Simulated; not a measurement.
Input (PBE0/def2-SVP):

Input:
```yaml
crystal:
  periodic: [false, false, false]
  atoms:
    - {symbol: Ir, position_ang: [-0.00000000, -0.00000000, -0.11859591]}
    - {symbol: C, position_ang: [0.00000000, 0.00000000, 1.52198079]}
basis:
  gaussian:
    orbitals: def2-SVP
hamiltonian:
  xc: {name: PBE0}
magnetization: {spin_polarized: true, initial_magnetization: 1}
```

End of the output:

```
integrals: 0.01 GiB planned
466 factors; integrals over basis functions are off by at most 1.2e-3 eV
mean field: 0.14 GiB planned
mean field evaluation 1: about -3867.7821 eV, gradient 2.2e1 eV
mean field evaluation 2: about -3863.9739 eV, gradient 3.8e1 eV
mean field evaluation 4: about -3869.9883 eV, gradient 1.1e0 eV
mean field evaluation 8: about -3870.0657 eV, gradient 9.6e-2 eV
mean field evaluation 16: about -3870.0660 eV, gradient 1.2e-3 eV
mean field evaluation 32: about -3869.6288 eV, gradient 7.2e0 eV
mean field -3870.06600803 eV, -142.2223025700 hartree, gradient 1.8e-5 eV, S^2 0.753283; 1 other end points of the search recorded, 0 dependent functions left out
reference -3870.06603301 eV, -142.2223034881 hartree; 12, 11 occupied and 34, 35 virtual orbitals, 466 factors
Total energy: -3870.06603301 eV, -142.2223034881 hartree
```

The spin state was set by rule; other spins were not relaxed.
